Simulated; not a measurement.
The numbers below are computed, except where a source is named.
Cn, 112 electrons, occupied as [Rn] 5f14 6d10 7s2 (a chosen configuration; the ground configuration is not known). Code: a radial shooting solver on a logarithmic mesh with Libxc functionals. Model: scalar-relativistic Kohn-Sham, SOGGA, spin-polarised, spherical densities, finite nucleus; Fermi nuclear charge, rms radius 6.07 fm (estimated from 0.836 A^(1/3) + 0.57 fm).

Normalised radial functions P(r) = r R(r), r in bohr:

r	5f	6p	6d
0.001814	0.0000	0.0150	0.0001
0.002112	0.0000	0.0188	0.0002
0.002478	0.0000	0.0237	0.0003
0.002885	0.0000	0.0296	0.0004
0.003386	0.0000	0.0372	0.0006
0.003941	0.0000	0.0460	0.0009
0.004588	0.0000	0.0567	0.0014
0.005385	0.0001	0.0703	0.0021
0.006268	0.0001	0.0855	0.0030
0.007356	0.0002	0.1041	0.0045
0.008564	0.0003	0.1243	0.0065
0.01005	0.0006	0.1477	0.0096
0.0117	0.0010	0.1711	0.0137
0.01362	0.0017	0.1944	0.0195
0.01598	0.0030	0.2164	0.0279
0.01861	0.0051	0.2317	0.0387
0.02184	0.0086	0.2376	0.0538
0.02542	0.0141	0.2287	0.0721
0.02983	0.0234	0.1988	0.0959
0.03473	0.0373	0.1470	0.1223
0.04043	0.0583	0.0711	0.1511
0.04744	0.0913	-0.0307	0.1805
0.05523	0.1363	-0.1379	0.2029
0.06481	0.2018	-0.2420	0.2130
0.07546	0.2835	-0.3073	0.2019
0.08855	0.3893	-0.3123	0.1605
0.1031	0.5032	-0.2374	0.0892
0.12	0.6178	-0.0853	-0.0093
0.1408	0.7166	0.1274	-0.1271
0.1639	0.7615	0.3203	-0.2267
0.1924	0.7237	0.4328	-0.2843
0.224	0.5816	0.3912	-0.2653
0.2628	0.3110	0.1747	-0.1551
0.306	-0.0432	-0.1401	0.0186
0.3562	-0.4472	-0.4472	0.2141
0.418	-0.8543	-0.6184	0.3744
0.4866	-1.1514	-0.5427	0.4217
0.5711	-1.3131	-0.2118	0.3272
0.6648	-1.3087	0.2437	0.1140
0.7802	-1.1642	0.7129	-0.1845
0.9083	-0.9447	1.0179	-0.4690
1.057	-0.6997	1.1228	-0.6942
1.241	-0.4624	1.0320	-0.8287
1.445	-0.2836	0.8236	-0.8532
1.695	-0.1527	0.5658	-0.7903
1.973	-0.0763	0.3489	-0.6771
2.316	-0.0326	0.1831	-0.5341
2.696	-0.0128	0.0865	-0.3990
3.139	-0.0043	0.0352	-0.2794
3.683	-0.0012	0.0114	-0.1785
4.288	-0.0003	0.0032	-0.1086
5.032	0.0000	0.0007	-0.0594
5.858	0.0000	0.0001	-0.0304
6.874	0.0000	0.0000	-0.0133
8.003	0.0000	0.0000	-0.0053

5f: eigenvalue -72.412 eV, 1 radial node at r = 0.301 bohr, <r> = 0.710 bohr, 90 % of the charge inside 1.07 bohr. 6p: eigenvalue -61.093 eV, 4 radial nodes at r = 0.0453, 0.128, 0.287, 0.615 bohr, <r> = 1.17 bohr, 90 % of the charge inside 1.66 bohr. 6d: eigenvalue -8.029 eV, 3 radial nodes at r = 0.118, 0.302, 0.709 bohr, <r> = 1.75 bohr, 90 % of the charge inside 2.68 bohr.

Timing: the run behind this took 0.53 s (wall time) on one thread (processor not recorded).
